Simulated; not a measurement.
An input meant for SnHBr₃ (charge 0, singlet).

```yaml
crystal:
  periodic: [false, false, false]
  atoms:
    - {symbol: Sn, position_ang: [0.000638, -0.001496, 0.185150]}
    - {symbol: H, position_ang: [0.007468, -0.015202, 1.888264]}
    - {symbol: Br, position_ang: [2.309530, 0.010492, -0.700254]}
    - {symbol: Br, position_ang: [-1.163014, 2.005698, -0.670429]}
    - {symbol: Br, position_ang: [-1.154612, -1.999491, -0.702731]}
basis:
  gaussian: {orbitals: STO-3G}
magnetization: {spin_polarized: true, initial_magnetization: 4}
hamiltonian: {xc: {name: wB97X}}
scf: {omitted_lower_state_checks: [starts]}
output: {forces: true}
```

```sh
$ dft run in.yaml --threads 4 --pin off --events-out ev --progress --plain --max-ram 3916MiB
```

Output, abridged:

```
Functional definition: wB97X
906 factors; integrals over basis functions are off by at most 3.4e-5 eV
175 factors; integrals over basis functions are off by at most 5.9e-7 eV
mean field evaluation 1: about -370181.2386 eV, gradient 4.1e0 eV
mean field evaluation 2: about -370181.4704 eV, gradient 1.9e0 eV
mean field evaluation 4: about -370181.5460 eV, gradient 5.1e-1 eV
mean field evaluation 8: about -370181.5586 eV, gradient 2.0e-1 eV
mean field evaluation 16: about -370182.8883 eV, gradient 2.1e-1 eV
mean field evaluation 32: about -370182.8939 eV, gradient 6.3e-7 eV
mean field -370182.89387733 eV, -13603.9704310144 hartree, gradient 7.7e-8 eV, S^2 6.000394; 0 other end points of the search recorded, 0 dependent functions left out
reference -370182.89386184 eV, -13603.9704304451 hartree; 80, 76 occupied and 2, 6 virtual orbitals, 906 factors
Total energy: -370182.89386184 eV, -13603.9704304451 hartree
Atom 0 at     0.000638    -0.001496     0.185150 Å, force     6.963021    -0.038255     6.542335 eV/Å
Atom 1 at     0.007468    -0.015202     1.888264 Å, force     0.285646     0.009834    -1.139739 eV/Å
Atom 2 at     2.309530     0.010492    -0.700254 Å, force     0.631530     0.000092     0.155830 eV/Å
Atom 3 at    -1.163014     2.005698    -0.670429 Å, force    -3.952976     6.155605    -2.729670 eV/Å
Atom 4 at    -1.154612    -1.999491    -0.702731 Å, force    -3.927221    -6.127276    -2.828756 eV/Å
Dipole moment:    -1.024750    -0.001115    -0.127848 e Å
Checks for a lower state left out: starts
```

(1) Something in this input is off. What?

Answers

(1) The spin is set far too high (4 unpaired electrons typed, 0 in the singlet as meant). The run converged. The result belongs to that input, not to the species as meant.

Timing: the calculation behind this (5 atoms in its input) took 37 s (wall time) on 4 threads of Arm Neoverse V2. The host was shared with other jobs. The program was a development build.
